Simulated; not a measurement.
Computed with an electronic-structure code on PBE0-D4/def2-TZVP structures; ΔE is electronic, products minus reactants. CCSD(T)/CBS is the MP2 limit (def2-TZVPP, def2-QZVPP) plus CCSD(T) − MP2 in def2-TZVPP, frozen cores. This one scheme is used for every species. Each species was taken in one conformer, which may not be the lowest.

Consider the ligand exchange at the Si–Cl bond: `O=C[SiH2]Cl` + NH₃ → `N[SiH2]C=O` + HCl.

```csv
level,ΔE (kcal/mol)
HF/def2-QZVPP,10.4
MP2/def2-QZVPP,11.0
```

**Question.** What does CCSD(T)/CBS give? (Estimate.)

**Answer.** The program gave: +10.6 kcal/mol. The listed levels differ from it by -0.2, 0.4 kcal/mol.

**Question.** What do rigid-rotor, harmonic-oscillator terms from PBE0-D4/def2-TZVP frequencies (298.15 K, 1 bar) make of the CCSD(T)/CBS value? (An estimate is asked.)

**Answer.** The calculation gave: ΔZPE = -2.2 kcal/mol, ΔH = +8.6 kcal/mol, ΔS = -7 J/(mol·K), ΔG = +9.1 kcal/mol. Modes under 50 cm⁻¹ make the entropy rough.

Largest T1 diagnostic among the species: 0.014.

Leaving LDA and LC-ωPBE aside and taking each functional with its dispersion term where it has one, the values, not all of them listed here, spread over 2.1 kcal/mol, from CAM-B3LYP-D4 to PBE-D4. LDA lies −3.1 kcal/mol from PBE without D4. From BLYP to BHLYP (50 % exact exchange), in def2-TZVPP and without D4, ΔE moves by −1.0 kcal/mol.

CCSD(T)/CBS has its own doubt, a few kJ/mol and more with outer-core shells, so smaller differences from it don't rank the levels.

Wall times of runs on species here (2 to 9 atoms): PBE0-D4/def2-TZVPP single point (4 runs), 0.2 to 2.8 s each; B3LYP-D4/def2-TZVPP single point (4 runs), 0.25 to 4.4 s each; PBE0-D4/def2-TZVP relaxation (4 runs), 0.65 to 37 s each; PBE0-D4/def2-TZVP vibrational analysis (4 runs), 1.5 s to 1.9 min each. They ran on 2 threads of various AMD EPYC and Arm Neoverse processors (where recorded). Some hosts were shared with other jobs. The program was a development build.
